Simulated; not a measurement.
Results of a calculation; reference values are marked as such.
Ionisation ladder of vanadium, from V8+ to V16+. Each ion is in the ground configuration listed by NIST, and IE = E(next ion) - E(this ion). Code: a radial shooting solver on a logarithmic mesh with Libxc functionals. Model: scalar-relativistic Kohn-Sham, BLYP, spin-unpolarised, spherical densities, point nucleus.

| species | configuration | E (hartree) | IE, Delta-SCF (eV) | IE, NIST (eV) | kind | error (eV) |
|---|---|---|---|---|---|---|
| V8+ | [Ne] 3s2 3p3 | -926.52769 | 201.75 | 206.0 | semi-emp. | -4.3 |
| V9+ | [Ne] 3s2 3p2 | -919.11359 | 227.78 | 230.5 | semi-emp. | -2.7 |
| V10+ | [Ne] 3s2 3p1 | -910.74287 | 254.48 | 254.8 | semi-emp. | -0.3 |
| V11+ | [Ne] 3s2 | -901.39081 | 309.76 | 308.5 | semi-emp. | +1.3 |
| V12+ | [Ne] 3s1 | -890.00744 | 336.98 | 336.27 | semi-emp. | +0.7 |
| V13+ | [Ne] | -877.62378 | 900.46 | 896.0 | exp. | +4.5 |
| V14+ | [He] 2s2 2p5 | -844.53250 | 985.16 | 977 | semi-emp. | +8.0 |
| V15+ | [He] 2s2 2p4 | -808.32847 | 1072.4 | 1063 | semi-emp. | +9.5 |
| V16+ | [He] 2s2 2p3 | -768.91803 | 1162.0 | 1165 | semi-emp. | -3.2 |

Reference values: NIST Atomic Spectra Database (exp. = measured, semi-emp. = semi-empirical, theory = theoretical value adopted there). Errors are taken from the NIST values before rounding. The ionisation energy per charge of the ion left behind rises most, in proportion, at V13+ ([Ne]), from 25.921 to 64.319 eV. Against the entries that are not theoretical the mean signed error is -0.1 % and the largest -2.1 %. Spin polarisation and multiplet splitting are left out, so open shells lie too high by an amount that depends on their filling.

Beside tabulated values, note that spin-unpolarised runs miss the spin-polarisation part of the exchange energy of open shells.

Timing: 10 timed runs behind this needed 0.06 to 5.2 s of wall time each (median 0.07 s), on one thread (processor not recorded).
